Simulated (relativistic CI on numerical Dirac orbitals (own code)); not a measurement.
Computed by Dirac-Coulomb-Breit CI, orbitals from a KLI potential per configuration, a model potential for QED, unscaled Slater integrals (own radial code, finite nucleus).

The strongest absorption lines from the ground level of an ion, among the configurations computed and to levels below about 9980 eV (vacuum wavelength in Å, gf): 1.6365 (0.41), 1.8845 (0.069), 2.0787 (1.6), 2.1291 (0.16), 2.5645 (0.51), 5.7091 (0.87), 15.733 (0.55), 32.440 (0.016).

Q: Which ion is it?
A. Mt91+
B. No86+
C. No82+
D. No84+

A: D. No84+ has 18 electrons and the ground level 3s2 3p6 1S_0; the strongest line goes to 3s2 3p5 4d 1P°_1. The pattern of lines fixes the number of electrons, and along that sequence the line energies rise steadily with the charge (about as its square where n changes within one kind of shell, about linearly where n is kept but much faster in heavy ions where fine structure, which grows about as Z⁴, sets the gap, and irregularly where shells cross), which fixes Z. Configurations outside the model, such as inner-shell arrays, can give stronger lines. At this charge energies of transitions that change n are usually good to better than 1 %, and those within a shell (Δn = 0) to a few per cent.

LS names give the leading component of a level, which can be under half, so a name can repeat, a term be missing and a line seem to break the LS rules.

The run behind this took 2.7 s (wall time) on one thread of Arm Neoverse N1. The host was shared with other jobs.
